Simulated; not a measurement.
Reactions of `BOB`.

Program: an electronic-structure code. Geometries: PBE0-D4/def2-TZVP. ΔE: electronic, gas phase. CCSD(T)/CBS adds triple-zeta CCSD(T) − MP2 to the extrapolated MP2 energy (def2 sets, frozen cores). This one scheme is used for every species. def2 core potentials past Kr. For Ge, Te outer-core shells are correlated without core-valence functions, which leaves a few kJ/mol of doubt a bond. Scalar relativity is left out up to krypton. Each species was taken in one conformer, which may not be the lowest.

Question: Order these by ΔE at CCSD(T)/CBS, lowest first. (An estimate is asked.)
A. `BOB` + `C=C[NH][GeH3]` → `B[N]([GeH3])C=C` + `BO`
B. `BOB` + `FCOB[SiH3]` → `BOB[SiH3]` + `BOCF`
C. `BOB` + `CC#CBO` → `BC#CBO` + `BOC`
D. `BOB` + `OCCO` → `BOCCO` + `BO`
E. `BOB` + `C#CS` → `BSC#C` + `BO`
F. `BOB` + H₂Te → `B[TeH]` + `BO`

Answer: A (-0.43 eV), D (-0.33 eV), B (-0.01 eV), F (+0.28 eV), E (+0.48 eV), C (+1.27 eV).

Largest T1 diagnostic: 0.016, for `BC#CBO`.

Wall-clock times of runs on species here: PBE0-D4/def2-TZVP vibrational analysis (13 runs), 1.5 s to 2.7 min each. They ran on 2 to 4 threads of various AMD EPYC, Arm Neoverse and Intel Xeon processors (where recorded). Some shared hosts; development build.
